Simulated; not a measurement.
[Re(1,2-C2B9H11)(CO)3]- (C₅H₁₁B₉O₃Re⁻). Charge -1, multiplicity 1. Geometry PBE-D4/def2-SVP; atoms count from 1.

Cartesian coordinates in Å:
```
B 0.108 0.554 1.400
B 2.053 1.159 -0.661
B 1.841 0.453 0.962
B 2.002 -0.595 -0.453
B 0.441 1.688 -1.228
B 1.126 0.147 -1.797
B -0.770 1.371 0.048
B -0.608 0.248 -1.359
B 0.886 1.878 0.490
C 0.376 -1.032 -0.823
C 0.780 -0.859 0.733
C -1.717 -2.769 0.758
C -3.219 -0.865 -0.469
C -2.553 -0.568 2.118
O -1.705 -3.940 0.889
O -4.207 -0.817 -1.101
O -3.122 -0.334 3.118
Re -1.565 -0.864 0.501
H 0.353 -2.050 -1.233
H -0.053 0.636 2.600
H 3.095 1.688 -0.989
H 2.689 0.373 1.823
H 2.863 -1.435 -0.584
H 0.323 2.622 -1.996
H 1.010 -1.769 1.303
H 1.458 -0.153 -2.923
H -1.659 2.188 0.188
H -1.329 0.091 -2.322
H 1.102 2.955 1.009
```

In the def2 sets Re takes a core potential; there is no spin–orbit coupling. Single mean-field runs in def2-TZVP are fitted with def2-universal-jkfit. Another isomer (singlet) lies 0.71 eV lower at PBE0-D4/def2-TZVP; other spin states weren't run for this one.

(1) Estimate the Mulliken populations from the PBE0/def2-TZVP orbitals of the program.

(2) And the Mayer bond orders between heavy atoms (over 0.3)?

## Answers

(1) 
| atom | charge (e) | d electrons |
| --- | --- | --- |
| B1 | -0.32 | – |
| B2 | -0.17 | – |
| B3 | -0.03 | – |
| B4 | 0.04 | – |
| B5 | -0.12 | – |
| B6 | -0.03 | – |
| B7 | -0.15 | – |
| B8 | -0.32 | – |
| B9 | -0.12 | – |
| C10 | -0.04 | – |
| C11 | -0.04 | – |
| C12 | -0.02 | – |
| C13 | 0.03 | – |
| C14 | 0.03 | – |
| O15 | -0.22 | – |
| O16 | -0.21 | – |
| O17 | -0.21 | – |
| Re18 | 0.68 | 5.45 |
| H19 | 0.13 | – |
| H20 | 0.01 | – |
| H21 | -0.01 | – |
| H22 | 0.00 | – |
| H23 | 0.02 | – |
| H24 | -0.01 | – |
| H25 | 0.13 | – |
| H26 | 0.00 | – |
| H27 | -0.02 | – |
| H28 | 0.01 | – |
| H29 | -0.01 | – |
Mulliken values depend strongly on the basis.

(2) B1–Re18 0.35 (2.37 Å); B7–Re18 0.35 (2.41 Å); B8–Re18 0.35 (2.37 Å); C12–Re18 1.26 (1.93 Å); C13–Re18 1.26 (1.92 Å); C14–Re18 1.25 (1.92 Å); B1–B3 0.53 (1.79 Å); B1–B7 0.67 (1.81 Å); B1–B9 0.61 (1.79 Å); B1–C11 0.66 (1.70 Å); B2–B3 0.60 (1.78 Å); B2–B4 0.62 (1.77 Å); B2–B5 0.61 (1.79 Å); B2–B6 0.60 (1.78 Å); B2–B9 0.61 (1.79 Å); B3–B4 0.53 (1.77 Å); B3–B9 0.59 (1.78 Å); B3–C11 0.58 (1.70 Å); B4–B6 0.53 (1.77 Å); B4–C10 0.50 (1.72 Å); B4–C11 0.50 (1.72 Å); B5–B6 0.59 (1.78 Å); B5–B7 0.65 (1.79 Å); B5–B8 0.61 (1.79 Å); B5–B9 0.57 (1.78 Å); B6–B8 0.53 (1.79 Å); B6–C10 0.58 (1.70 Å); B7–B8 0.67 (1.81 Å); B7–B9 0.65 (1.79 Å); B8–C10 0.66 (1.70 Å); C10–C11 0.83 (1.62 Å); C12–O15 2.13 (1.18 Å); C13–O16 2.15 (1.17 Å); C14–O17 2.15 (1.17 Å).
